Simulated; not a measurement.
`BB(C)F` + `C[SeH]` → `C[Se]B(C)F` + BH₃  (cleavage of the B–B bond)

Calculated with an electronic-structure code (gas phase, PBE0-D4/def2-TZVP geometries, no zero-point term in ΔE). CCSD(T)/CBS is the MP2 limit (def2-TZVPP, def2-QZVPP) plus CCSD(T) − MP2 in def2-TZVPP, frozen cores. This one scheme is used for every species. DFT in def2-TZVPP. B3LYP here is the variant with VWN-RPA as its local correlation; programs differ in this. For Se outer-core shells are correlated without core-valence functions, which leaves a few kJ/mol of doubt a bond. Scalar relativity is left out up to krypton. One conformer a species, not always the lowest.

(1) Is it downhill or uphill in electronic energy at CCSD(T)/CBS, and by how much? (Best estimate.)

(2) What do these levels give: revPBE-D4, ωB97M-V, PBE-QIDH, B3LYP, LC-ωPBE, MP2/def2-SVP? (An estimate is asked.)

Largest T1 diagnostic among the species: 0.012.

Results:

(1) The calculation gave: Downhill: ΔE = -94.0 kJ/mol.

(2) The calculation gave: revPBE-D4 -88.3, ωB97M-V -89.5, PBE-QIDH -93.2, B3LYP -79.7, LC-ωPBE -80.5, MP2/def2-SVP -101.2 kJ/mol.

The D4 term adds −8.0 kJ/mol with B3LYP and −4.4 kJ/mol with PBE0; it sums over pairs of atoms, weighted by their polarisabilities, and B3LYP, whose exchange is more repulsive, gets the larger term. Leaving LDA and LC-ωPBE aside and taking each functional with its dispersion term where it has one, the values, not all of them listed here, spread over 9.7 kJ/mol, from PBE-QIDH to B97M-V. LDA lies −4.2 kJ/mol from PBE without D4. From BLYP to BHLYP (50 % exact exchange), in def2-TZVPP and without D4, ΔE moves by −5.7 kJ/mol.

Wall-clock times of runs on species here (4 to 11 atoms): revPBE-D4/def2-TZVPP single point (4 runs), 0.5 to 4.1 s each on 2 to 4 threads; LC-wPBE/def2-TZVPP single point, 1.9 s on 2 threads; wB97M-V/def2-TZVPP single point (4 runs), 1.5 to 22 s each on 2 to 4 threads; PBE0-D4/def2-TZVP vibrational analysis (4 runs), 3.5 s to 5.4 min each on 2 to 4 threads. The processor was AMD EPYC 7B13 (where recorded). Some hosts were shared with other jobs. The program was a development build.
